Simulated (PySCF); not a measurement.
A PySCF script (with the pyscf-properties extension) for the NMR shieldings of `[C@H](C(F)F)(Cl)[Ge]([F])([F])[F]`, C2H2ClF5Ge, on a GFN2-xTB geometry:

```python
import basis_set_exchange as bse
import numpy as np
from pyscf import gto, dft
from pyscf.prop import nmr

atoms = """
F    -0.730511   -1.002540   -1.464808
C    -1.352237   -0.255195   -0.529300
F    -1.528325    0.967451   -1.076706
C    -0.461621   -0.105235    0.685677
Cl   -0.379321   -1.604245    1.603551
Ge    1.404476    0.381952    0.045384
F     2.310662   -0.926325   -0.581134
F     1.587723    1.638356   -1.108271
F     2.332918    0.919005    1.387955
H    -2.336224   -0.699337   -0.316842
H    -0.842117    0.688784    1.328529
"""
names = dict.fromkeys(["F", "C", "Cl", "Ge", "H"], "pcSseg-1")
basis = {el: gto.basis.parse(bse.get_basis(n, elements=[el], fmt="nwchem")) for el, n in names.items()}
mol = gto.M(atom=atoms, basis=basis, charge=0, verbose=0)
mf = dft.RKS(mol, xc="PBE0")
mf.grids.level = 2
mf.grids.alignment = dft.numint.BLKSIZE   # the property module wants whole blocks of grid points
mf.conv_tol = 1e-9
mf.kernel()

calc = nmr.RKS(mf)   # GIAO
C = mf.mo_coeff
Co = C[:, mf.mo_occ > 0]
resp = mf.gen_response(singlet=True, hermi=2)
def vind(x):   # induced exchange potential for any number of trial vectors
    d = np.einsum("pi,xij,qj->xpq", C, 2 * x.reshape(-1, C.shape[1], Co.shape[1]), Co, optimize=True)
    return np.einsum("xpq,pi,qj->xij", resp(d - d.transpose(0, 2, 1)), C, Co, optimize=True).ravel()
mo1, _ = nmr.rhf.solve_mo1(calc, with_cphf=vind)
sigma = calc.kernel(mo1)
for i, s in enumerate(sigma):   # ppm
    w = np.linalg.eigvalsh((s + s.T) / 2)
    print("%2d %-2s iso %8.1f  s11 %8.1f  s22 %8.1f  s33 %8.1f" % (i, mol.atom_pure_symbol(i), w.mean(), *w))
```

Task: What does it print?

Result: 
```
 0 F  iso    291.5  s11    218.2  s22    305.9  s33    350.5
 1 C  iso     66.2  s11     53.9  s22     66.7  s33     78.1
 2 F  iso    294.4  s11    203.9  s22    326.0  s33    353.2
 3 C  iso    124.4  s11    105.3  s22    129.7  s33    138.2
 4 Cl iso    857.1  s11    709.2  s22    797.8  s33   1064.2
 5 Ge iso   1407.5  s11   1362.7  s22   1395.8  s33   1464.0
 6 F  iso    325.1  s11    256.5  s22    312.7  s33    406.1
 7 F  iso    315.6  s11    252.7  s22    287.3  s33    406.8
 8 F  iso    319.8  s11    261.1  s22    290.7  s33    407.6
 9 H  iso     25.4  s11     22.2  s22     24.2  s33     29.7
10 H  iso     27.4  s11     23.0  s22     27.2  s33     32.0
```

These numbers come from an equivalent density-fitted implementation of the same equations, which agrees with the script to about 0.01 ppm for H and up to a few tenths of a ppm for heavy atoms, so last digits may differ.

Relativistic effects, spin–orbit coupling among them, are left out; they matter for Ge and for the light atoms bonded to it.

Size and cost of the density-fitted run: 194 basis functions, 48 s wall time on 1 thread of an Arm Neoverse V1, shared host; peak memory 0.77 GiB.
